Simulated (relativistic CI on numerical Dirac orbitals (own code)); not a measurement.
**Inner-shell lines of Rf⁸⁷⁺**

Computed by Dirac-Coulomb-Breit CI, KLI orbitals optimised for each configuration, model QED (radiative potential, 1s self-energy scaled to tabulated hydrogen-like ionisation energies), valence Slater integrals scaled by 0.85 (own radial code, finite nucleus).

CI space (outside the closed core 2s2 2p6): 1s2 3s2 3p5, 1s 3s2 3p6, 1s 3s2 3p5 4p, 1s 3s 3p6 4p, 1s2 3s 3p6. Levels of other configurations are missing.

The table holds the strongest lines. The upper levels have an inner-shell vacancy. Auger decay, open to those above the ionisation limit, is not computed, and radiative decays to configurations outside the model are missing too. Absolute energies can be off by a few tenths of a per cent, and at this charge the scaling can make term splittings too narrow, so close lines can change order. LS names give the leading component, which can be well under half, for lower levels too. Brackets number the levels in order of energy.

```tsv
λ (Å)	Upper	Lower	A (s⁻¹)	gA (s⁻¹)
0.0825459	1s 3s2 3p6 2S_1/2 [4]	1s2 3s2 3p5 2P°_1/2 [2]	1.34e+16	2.68e+16
0.08149	1s 3s2 3p6 2S_1/2 [4]	1s2 3s2 3p5 2P°_3/2 [1]	2.83e+16	5.67e+16
0.0797508	1s 3s2 3p5 4p 2P_1/2 [7]	1s2 3s2 3p5 2P°_1/2 [2]	5.37e+10	1.07e+11
0.0797453	1s 3s2 3p5 4p 2D_3/2 [8]	1s2 3s2 3p5 2P°_1/2 [2]	5.86e+09	2.34e+10
0.0793563	1s 3s2 3p5 4p 2P_3/2 [10]	1s2 3s2 3p5 2P°_1/2 [2]	1.24e+10	4.98e+10
0.0793515	1s 3s2 3p5 4p 2P_1/2 [12]	1s2 3s2 3p5 2P°_1/2 [2]	2.84e+11	5.67e+11
0.0793349	1s 3s2 3p5 4p 2S_1/2 [15]	1s2 3s2 3p5 2P°_1/2 [2]	1.58e+11	3.17e+11
0.0787728	1s 3s2 3p5 4p 2D_5/2 [5]	1s2 3s2 3p5 2P°_3/2 [1]	3.10e+15	1.86e+16
0.0787703	1s 3s2 3p5 4p 4P_3/2 [6]	1s2 3s2 3p5 2P°_3/2 [1]	2.34e+15	9.37e+15
0.0787663	1s 3s 3p6 4p 4P°_3/2 [19]	1s2 3s 3p6 2S_1/2 [3]	3.11e+15	1.24e+16
0.0787648	1s 3s2 3p5 4p 2P_1/2 [7]	1s2 3s2 3p5 2P°_3/2 [1]	3.17e+15	6.34e+15
0.0787613	1s 3s 3p6 4p 4P°_1/2 [20]	1s2 3s 3p6 2S_1/2 [3]	1.07e+15	2.14e+15
0.0787595	1s 3s2 3p5 4p 2D_3/2 [8]	1s2 3s2 3p5 2P°_3/2 [1]	7.17e+14	2.87e+15
0.0787384	1s 3s2 3p5 4p 4D_3/2 [16]	1s2 3s2 3p5 2P°_1/2 [2]	3.10e+15	1.24e+16
0.0787263	1s 3s 3p6 4p 2P°_1/2 [21]	1s2 3s 3p6 2S_1/2 [3]	2.04e+15	4.08e+15
0.0787227	1s 3s2 3p5 4p 4D_1/2 [17]	1s2 3s2 3p5 2P°_1/2 [2]	2.87e+14	5.74e+14
0.0787108	1s 3s2 3p5 4p 4D_1/2 [18]	1s2 3s2 3p5 2P°_1/2 [2]	2.86e+15	5.72e+15
0.07838	1s 3s2 3p5 4p 2P_3/2 [10]	1s2 3s2 3p5 2P°_3/2 [1]	3.39e+15	1.36e+16
0.0783775	1s 3s2 3p5 4p 4P_5/2 [11]	1s2 3s2 3p5 2P°_3/2 [1]	2.83e+15	1.70e+16
0.0783753	1s 3s2 3p5 4p 2P_1/2 [12]	1s2 3s2 3p5 2P°_3/2 [1]	5.74e+15	1.15e+16
0.0783715	1s 3s2 3p5 4p 2D_5/2 [13]	1s2 3s2 3p5 2P°_3/2 [1]	4.65e+15	2.79e+16
0.0783708	1s 3s 3p6 4p 2P°_3/2 [27]	1s2 3s 3p6 2S_1/2 [3]	4.66e+15	1.87e+16
0.0783689	1s 3s2 3p5 4p 2P_3/2 [14]	1s2 3s2 3p5 2P°_3/2 [1]	4.14e+15	1.66e+16
0.0783684	1s 3s 3p6 4p 2P°_1/2 [28]	1s2 3s 3p6 2S_1/2 [3]	7.51e+15	1.50e+16
0.0783591	1s 3s2 3p5 4p 2S_1/2 [15]	1s2 3s2 3p5 2P°_3/2 [1]	1.82e+15	3.64e+15
0.0783434	1s 3s2 3p5 4p 2D_3/2 [23]	1s2 3s2 3p5 2P°_1/2 [2]	3.97e+15	1.59e+16
0.0783421	1s 3s2 3p5 4p 2P_1/2 [24]	1s2 3s2 3p5 2P°_1/2 [2]	7.50e+15	1.50e+16
0.0783349	1s 3s 3p6 4p 2P°_3/2 [29]	1s2 3s 3p6 2S_1/2 [3]	2.86e+15	1.14e+16
0.0783224	1s 3s2 3p5 4p 2D_3/2 [25]	1s2 3s2 3p5 2P°_1/2 [2]	3.53e+15	1.41e+16
0.0777771	1s 3s2 3p5 4p 4D_3/2 [16]	1s2 3s2 3p5 2P°_3/2 [1]	1.95e+10	7.81e+10
0.0777618	1s 3s2 3p5 4p 4D_1/2 [17]	1s2 3s2 3p5 2P°_3/2 [1]	3.15e+12	6.30e+12
0.0777503	1s 3s2 3p5 4p 4D_1/2 [18]	1s2 3s2 3p5 2P°_3/2 [1]	6.96e+11	1.39e+12
0.0773932	1s 3s2 3p5 4p 2D_5/2 [22]	1s2 3s2 3p5 2P°_3/2 [1]	2.68e+09	1.61e+10
0.0773904	1s 3s2 3p5 4p 2P_1/2 [24]	1s2 3s2 3p5 2P°_3/2 [1]	1.05e+11	2.09e+11
0.0773712	1s 3s2 3p5 4p 2D_3/2 [25]	1s2 3s2 3p5 2P°_3/2 [1]	4.27e+09	1.71e+10
```

Run time: the calculation behind this needed 0.14 s (wall time) on one thread (processor not recorded).
